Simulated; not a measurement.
Reactions of H6NSbSi (`[SiH3][NH][SbH2]`).

Computed with an electronic-structure code on PBE0-D4/def2-TZVP structures; ΔE is electronic, products minus reactants. CCSD(T)/CBS adds triple-zeta CCSD(T) − MP2 to the extrapolated MP2 energy (def2 sets, frozen cores). This one scheme is used for every species, atoms too. DFT in def2-TZVPP. No spin–orbit coupling; open shells (•) take unrestricted orbitals. Spin–orbit coupling would lower the free atoms: a little for Si. def2 core potentials past Kr. Bonds to I, Mg, Sb are less sure, by a few kJ/mol each and by 10 to 20 or more in all where they break to atoms, as the def2 sets lack core-valence functions. Each species was taken in one conformer, which may not be the lowest.

```
                                                                   reaction  MP2/CBS(def2) (eV)  r2SCAN-D4 (eV)  CCSD(T)/CBS(def2) (eV)
                   `[SiH3][NH][SbH2]` + `C#CO` → `C#C[O][SbH2]` + `N[SiH3]`               -0.28           -0.35                   -0.27
     `[SiH3][NH][SbH2]` + `N[SiH](O)F` → `O[SiH](F)N[SiH3]` + `[NH2][SbH2]`                0.08            0.03                    0.06
                     `[SiH3][NH][SbH2]` + `C=N` → `C=[N][SbH2]` + `N[SiH3]`                0.10            0.05                    0.12
                          `[SiH3][NH][SbH2]` + HI → `[SbH2][I]` + `N[SiH3]`               -1.11           -1.08                   -1.05
           `[SiH3][NH][SbH2]` + `COB(O)F` → `COB(F)O[SiH3]` + `[NH2][SbH2]`               -0.29           -0.35                   -0.32
                 `[SiH3][NH][SbH2]` + `C=NCO` → `C=NC[O][SbH2]` + `N[SiH3]`               -0.12           -0.17                   -0.12
                                 `[SiH3][NH][SbH2]` → 6 H• + N• + Sb• + Si•               25.72           25.70                   26.08
               `[SiH3][NH][SbH2]` + `N=CS` → `[SiH3]/N=C\S` + `[NH2][SbH2]`                0.21            0.13                    0.22
       `[SiH3][NH][SbH2]` + `B[SiH2]OC` → `B[SiH2]OC[SiH3]` + `[NH2][SbH2]`                0.85            0.75                    0.80
`[SiH3][NH][SbH2]` + `[CH3][Mg][OH]` → `[CH3][Mg][O][SiH3]` + `[NH2][SbH2]`               -0.66           -0.70                   -0.69
```

Largest T1 diagnostic: 0.015, for `C#C[O][SbH2]`.

Wall times of runs on species here (2 to 14 atoms): PBE0-D4/def2-TZVPP single point (21 runs), 0.35 to 6 s each on 2 to 4 threads; r2SCAN-D4/def2-TZVPP single point (21 runs), 0.8 to 9.5 s each on 2 to 4 threads; PBE0-D4/def2-TZVP relaxation (21 runs), 2 s to 2.2 min each on 2 to 4 threads; CCSD(T)/def2-TZVPP single point (21 runs), 0.8 s to 14 min each on 2 to 4 threads, plus one NVIDIA H100 GPU for one of the runs; PBE0-D4/def2-TZVP vibrational analysis (17 runs), 3.6 s to 3.4 min each on 2 to 4 threads. They ran on various AMD EPYC, Arm Neoverse and Intel Xeon processors (where recorded). Some hosts and some GPUs were shared with other jobs. The program was a development build.
